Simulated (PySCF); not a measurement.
U⁶³⁺: ionisation energy

U⁶³⁺ [Ar] 3d10 4s1 (2S) → U⁶⁴⁺ [Ar] 3d10 (1S), as a difference of total energies. All numbers are calculated (PySCF 2.14, the spin-free X2C one-electron Hamiltonian (Gaussian nucleus), in an even-tempered Gaussian basis (18 s from 10 bohr⁻², ratio 2.5; 14 p from 13 bohr⁻², ratio 2.5; 7 d from 23 bohr⁻², ratio 2.5; 4 f from 58 bohr⁻², ratio 2.7; 4 g from 87 bohr⁻², ratio 2.7)). Correlated levels: outer shells: [Ne] frozen; virtual orbitals above 40 to 60 times the deepest correlated orbital energy dropped. The calculations carry no spin-orbit coupling.

| method | ionisation energy (eV) |
| --- | --- |
| UHF | 4589.1 |
| LDA | 4599.0 |
| PBE | 4601.2 |
| PBE0 | 4598.4 |
| r2SCAN | 4592.7 |
| BLYP | 4601.2 |
| r2SCAN0 | 4592.2 |
| MP2 (outer shells) | 4590.8 |
| SCS-MP2 (outer shells) | 4590.4 |

Breit and QED terms and the two-electron picture change are absent.

For comparison: 4598 ± 5 eV (semi-empirical (NIST evaluation); NIST Atomic Spectra Database, ionization energies).
